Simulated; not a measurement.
Values are calculated unless marked as measured or tabulated.
All-electron atom: Po61+ in [Ar] 3d5.

Level of theory: scalar-relativistic Kohn-Sham, exchange-only LDA, spin-polarised, spherical densities, point nucleus; open shells are filled with parallel spins first (spin-orbit coupling, left out, can overturn this in heavy ions) (a radial shooting solver on a logarithmic mesh with Libxc functionals).

Energy parts (eV):
part                   energy
total              -503669.23
kinetic             585517.69
electron-nucleus  -1148811.46
Hartree              65860.72
exchange             -6236.18

Orbitals (lengths in bohr, moments of r in powers of bohr):
| orbital | occ. | eigenvalue (eV) | <r> | <r^4> | <1/r> | <r^2> |
|---|---|---|---|---|---|---|
| 1s up | 1 | -97510.11 | 0.01553 | 3.132e-07 | 105.3 | 0.0003354 |
| 1s down | 1 | -97509.15 | 0.01553 | 3.131e-07 | 105.3 | 0.0003354 |
| 2s up | 1 | -21030.59 | 0.06510 | 0.00004371 | 24.86 | 0.005026 |
| 2s down | 1 | -21001.24 | 0.06505 | 0.00004358 | 24.88 | 0.005018 |
| 2p up | 3 | -18571.15 | 0.05935 | 0.00003658 | 21.63 | 0.004304 |
| 2p down | 3 | -18546.45 | 0.05928 | 0.00003641 | 21.65 | 0.004294 |
| 3s up | 1 | -7885.111 | 0.1619 | 0.001323 | 9.644 | 0.02992 |
| 3s down | 1 | -7850.909 | 0.1622 | 0.001332 | 9.617 | 0.03002 |
| 3p up | 3 | -7174.546 | 0.1622 | 0.001414 | 8.723 | 0.03043 |
| 3p down | 3 | -7140.731 | 0.1625 | 0.001426 | 8.697 | 0.03055 |
| 3d up | 5 | -6560.299 | 0.1449 | 0.0009862 | 8.174 | 0.02428 |
| 3d down | 0 | -6518.719 | 0.1453 | 0.0009990 | 8.158 | 0.02442 |

The highest occupied level is 3d up at -6560.3 eV. The density falls to 0.001 e/bohr^3 at r = 0.54 bohr. For comparison, the ionisation energy in NIST's Atomic Spectra Database is 6557 eV (theoretical). In exact Kohn-Sham theory the highest level is minus the ionisation energy; the functional's error, spin-orbit coupling or QED terms that a run lacks, the filling of open shells and the uncertainty of a tabulated value can all part the two. Spin moment in Bohr magnetons: 5. Summed over all electrons, <r^2> = 0.4008 bohr^2, which gives a Langevin (diamagnetic) susceptibility term of -0.317 x 10^-6 cm^3/mol.

Run time: the calculation behind this took 0.14 s (wall time) on one thread (processor not recorded).
